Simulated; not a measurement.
A family of molecules: the HOMO–LUMO gap

One atom is swapped for its congeners: C2H8BNO `COB(C)N`; C2H8GaNO `C[O][Ga]([CH3])[NH2]`; C2H8InNO `C[O][In]([CH3])[NH2]`. The Al member is missing. All are singlets with charge 0.

Shapes, held fixed at every level: PBE0-D4/def2-TZVP. Flexible molecules stand in one conformer, not always the lowest. Programs: an electronic-structure code. Values in eV.

| level | C2H8BNO | C2H8GaNO | C2H8InNO |
| --- | --- | --- | --- |
| PBE-D4/def2-TZVPP | 6.03 | 5.02 | 3.97 |
| r2SCAN-D4/def2-TZVPP | 7.07 | 5.80 | 4.55 |
| B3LYP-D4/def2-TZVPP | 7.66 | 6.76 | 5.69 |
| PBE0-D4/def2-TZVPP | 8.23 | 7.34 | 6.24 |
| wB97X-V/def2-TZVPP | 12.43 | 11.72 | 10.50 |
| wB97M-V/def2-TZVPP | 11.87 | 11.26 | 10.08 |

At wB97M-V/def2-TZVPP the HOMO–LUMO gap falls at every step, from 11.87 to 10.08 eV. Every level shows the same order. For atoms past krypton def2 sets carry core potentials with scalar relativity. Relativity is left out for Ga unless named. Orbital gaps aren't excitation energies, and the LUMO depends on the basis.

Time and hardware: 18 timed runs behind this (inputs of 13 atoms) took 3.2 to 29 s of wall time each (median 9.8 s), on 2 threads of AMD EPYC 7R13, plus one NVIDIA H100 GPU for 12 of the runs. The hosts and some GPUs were shared, and the program was a development build.
